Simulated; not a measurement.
Reactions of C3H4OS (`C#CC(O)S`).

Computed with an electronic-structure code on PBE0-D4/def2-TZVP structures; ΔE is electronic, products minus reactants. CCSD(T)/CBS adds triple-zeta CCSD(T) − MP2 to the extrapolated MP2 energy (def2 sets, frozen cores). This one scheme is used for every species. DFT in def2-TZVPP. For Ge outer-core shells are correlated without core-valence functions, which leaves a few kJ/mol of doubt a bond. Scalar relativity is left out up to krypton. One conformer a species, not always the lowest. Close contacts that the SMILES don't draw, and that count in the energies: S···Al 2.53 Å in `F[SiH]([AlH2])S`.

```json
{"reaction": "`C#CC(O)S` + `N=CO` → `C#C/N=C/O` + `OCS`", "PBE0-D4 (kcal/mol)": "4.1", "CCSD(T)/CBS(def2) (kcal/mol)": "7.5"}
{"reaction": "`C#CC(O)S` + GeH₄ → `C#C[CH](O)[GeH3]` + H₂S", "PBE0-D4 (kcal/mol)": "-4.7", "CCSD(T)/CBS(def2) (kcal/mol)": "-6.0"}
{"reaction": "`C#CC(O)S` + silanol → `OC(S)O[SiH3]` + acetylene", "PBE0-D4 (kcal/mol)": "7.0", "CCSD(T)/CBS(def2) (kcal/mol)": "6.1"}
{"reaction": "`C#CC(O)S` + `F[SiH]([AlH2])S` → `C#C[Si](F)([AlH2])S` + `OCS`", "PBE0-D4 (kcal/mol)": "-10.9", "CCSD(T)/CBS(def2) (kcal/mol)": "-14.3"}
```

Largest T1 diagnostic: 0.015, for `C#C/N=C/O`.

Wall-clock times of runs on species here (3 to 11 atoms): PBE0-D4/def2-TZVPP single point (12 runs), 0.25 to 3.8 s each; PBE0-D4/def2-TZVP vibrational analysis (11 runs), 2.9 s to 2.9 min each. They ran on 2 to 4 threads of various AMD EPYC, Arm Neoverse and Intel Xeon processors (where recorded). Some hosts were shared, so the times are rough. The program was a development build.
